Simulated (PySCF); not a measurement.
Bonds: Zr1-F2, Zr1-F3, Zr1-O4, Zr1-O8, Zr1-F20, Zr1-F21, O4-C5, O4-C6, C6-C7, C7-O8, O8-C9. C5 carries H10, H11, H12; C6 carries H13, H14; C7 carries H15, H16; C9 carries H17, H18, H19.

Geometry: PBE0-D3(BJ)/def2-SVP; GIAO shifts from PySCF 2.14.0 with density-fitted response routines, gas phase, scalar relativity only through the core potential, averaged over equivalent atoms.

At KT2/pcSseg-1 (def2-TZVP on Zr) (260 basis functions):
```tsv
atoms	δ (ppm)
F20/F21	143.5
F2/F3	94.9
O4/O8	45.4
C6/C7	72.2
C5/C9	61.9
H13/H14/H15/H16	3.79
H10/H11/H12/H17/H18/H19	3.66
```

Shifts are taken against calculated references (same method and geometry level): CFCl3 for ¹⁹F (σ = 138.57 ppm); H2O for ¹⁷O (σ = 330.66 ppm); ¹³C (σ = 183.22 ppm), ¹H (σ = 31.18 ppm) against TMS.

**Question.** Predict the values at PBE0/pcSseg-1 (def2-TZVP on Zr) on the same geometry.

**Answer.** 
| atoms | δ at PBE0/pcSseg-1 (def2-TZVP on Zr) | change |
| --- | --- | --- |
| F20/F21 | 143.8 | +0.3 |
| F2/F3 | 93.4 | -1.5 |
| O4/O8 | 32.6 | -12.8 |
| C6/C7 | 70.7 | -1.5 |
| C5/C9 | 61.0 | -0.9 |
| H13/H14/H15/H16 | 3.70 | -0.09 |
| H10/H11/H12/H17/H18/H19 | 3.60 | -0.06 |

δ = σ(ref) − σ, references computed at the same level: ¹⁹F (σ = 177.25 ppm) vs CFCl3; H2O for ¹⁷O (σ = 334.56 ppm); TMS for ¹³C (σ = 184.41 ppm) and ¹H (σ = 31.27 ppm).

The largest change is at O4/O8 (oxygen bonded to 2 C, Zr). Cost: 260 basis functions.

Zr is described by an effective core potential, so it has no shielding of its own here; spin–orbit effects on the atoms bonded to it, which can be large, are absent, and the values of these neighbours are rough. The averaged H atoms aren't alike in the static structure (σ from 26 to 28 ppm); the average presumes fast exchange among these sites. Unscaled 19F shifts against computed CFCl3 carry errors that often reach 10 to 50 ppm. Experimental scales use liquid or dissolved standards, which lie at an offset from isolated H2O (liquid H2O: subtract about 36 ppm).

Wall times with 21 atoms in the input: PBE0/pcSseg-1 Zr:def2-TZVP NMR shielding, 49 s; KT2/pcSseg-1 Zr:def2-TZVP NMR shielding, 49 s. They ran on 2 threads of AMD EPYC 7B13. Each time covers all that its run computed. The hosts were shared with other jobs.
